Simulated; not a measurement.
A set of 12 reactions (ligand exchange), with CCSD(T)/CBS values in kJ/mol:

| reaction | ΔE |
| --- | --- |
| `NB(S)[SiH2][SiH3]` + H₂Te → `[SiH3][SiH2][TeH]` + `NBS` | -76.4 |
| `S[Si]Br` + HCl → `Cl[Si]Br` + H₂S | -20.5 |
| `N[SiH2][O][GeH3]` + HCl → `Cl[SiH2][O][GeH3]` + NH₃ | -49.7 |
| `N#C[Si](F)(F)F` + H₂Se → `F[Si](F)(F)[SeH]` + `C#N` | -33.5 |
| `[NH2][GeH2][SiH2]Cl` + `FCS` → `[NH2][GeH2][S]CF` + `[SiH3]Cl` | -51.1 |
| `CO[Si](C)(O)Cl` + NH₃ → `C[Si](N)(O)Cl` + CH₃OH | 50.3 |
| `F[Si](F)(F)[SiH3]` + NH₃ → `N[Si](F)(F)[SiH3]` + H–F | 83.5 |
| `OBCCBr` + `NCS` → `OBNCS` + `CCBr` | -117.2 |
| `C=C[Si@@H](O)[Si@@H](O)F` + `N[Si](O)(F)F` → `O[SiH](F)N[Si](O)(F)F` + `C=C[SiH2]O` | -102.2 |
| `CB(N)N` + `BN` → `BNB(C)N` + NH₃ | 10.5 |
| `S[Si]Br` + `[SiH3]N[SiH3]` → `[SiH3]N([SiH3])[Si]S` + HBr | 39.8 |
| `[SiH3][Zn][Cl]` + `CCO` → `CC[O][Zn][Cl]` + SiH₄ | 8.2 |

Gas-phase electronic energies from the program, PBE0-D4/def2-TZVP geometries. CCSD(T)/CBS adds triple-zeta CCSD(T) − MP2 to the extrapolated MP2 energy (def2 sets, frozen cores). This one scheme is used for every species. DFT in def2-TZVPP. B3LYP here is the variant with VWN-RPA as its local correlation; programs differ in this. Elements past krypton have def2 core potentials. For Br, Ge, Se, Te outer-core shells are correlated without core-valence functions, which leaves a few kJ/mol of doubt a bond. Scalar relativity is left out up to krypton. Each species was taken in one conformer, which may not be the lowest.

Q: Give the mean, mean absolute and largest difference (level minus CCSD(T)/CBS, kJ/mol) for: PBE-D4, PBE0-D4, B3LYP-D4, ωB97M-V, B2PLYP, PBE, r2SCAN, B3LYP, MP2/def2-TZVPP, SCS-MP2/def2-TZVPP, CCSD/def2-TZVPP, MP2/def2-QZVPP, HF/CBS(def2), MP2/CBS(def2). (Best estimate.)

A: Computed: 
```json
{"level": "PBE-D4", "mean": "4.3", "mean absolute": "7.3", "largest": "23.0"}
{"level": "PBE0-D4", "mean": "3.0", "mean absolute": "6.0", "largest": "18.8"}
{"level": "B3LYP-D4", "mean": "1.6", "mean absolute": "3.3", "largest": "-7.4"}
{"level": "ωB97M-V", "mean": "0.7", "mean absolute": "2.9", "largest": "9.4"}
{"level": "B2PLYP", "mean": "1.4", "mean absolute": "3.4", "largest": "8.3"}
{"level": "PBE", "mean": "5.8", "mean absolute": "8.1", "largest": "24.5"}
{"level": "r2SCAN", "mean": "2.3", "mean absolute": "3.8", "largest": "8.4"}
{"level": "B3LYP", "mean": "4.0", "mean absolute": "6.6", "largest": "17.7"}
{"level": "MP2/def2-TZVPP", "mean": "-2.3", "mean absolute": "3.5", "largest": "-8.2"}
{"level": "SCS-MP2/def2-TZVPP", "mean": "-1.3", "mean absolute": "4.0", "largest": "-11.2"}
{"level": "CCSD/def2-TZVPP", "mean": "1.0", "mean absolute": "2.8", "largest": "7.3"}
{"level": "MP2/def2-QZVPP", "mean": "-2.7", "mean absolute": "3.1", "largest": "-7.5"}
{"level": "HF/CBS(def2)", "mean": "0.1", "mean absolute": "8.9", "largest": "21.2"}
{"level": "MP2/CBS(def2)", "mean": "-2.8", "mean absolute": "3.4", "largest": "-10.6"}
```

The largest T1 diagnostic in the set is 0.015, for `CC[O][Zn][Cl]` (customary mark 0.02).

CCSD(T)/CBS is a level of theory with its own doubt, and the functionals carry their triple-zeta basis error, so these figures describe this set and don't rank the functionals.

Wall times of runs on species here (2 to 14 atoms): PBE-D4/def2-TZVPP single point (43 runs), 0.2 to 6 s each on 2 to 4 threads, plus one NVIDIA H100 GPU for 3 of the runs; B3LYP-D4/def2-TZVPP single point (43 runs), 0.25 to 12 s each on 2 to 4 threads, plus one NVIDIA H100 GPU for 3 of the runs; wB97M-V/def2-TZVPP single point (43 runs), 0.55 to 25 s each on 2 to 4 threads, plus one NVIDIA H100 GPU for 3 of the runs; CCSD(T)/def2-QZVPP single point (14 runs), 0.75 to 87 s each on 2 to 4 threads, plus one NVIDIA H100 GPU for one of the runs; MP2/def2-QZVPP single point (27 runs), 4.1 to 76 s each on 2 to 4 threads, plus one NVIDIA H100 GPU for 5 of the runs; PBE0-D4/def2-TZVP vibrational analysis (34 runs), 1.2 s to 7.6 min each on 2 to 4 threads. They ran on various AMD EPYC and Arm Neoverse processors (where recorded). Some hosts and some GPUs were shared, and the program was a development build.
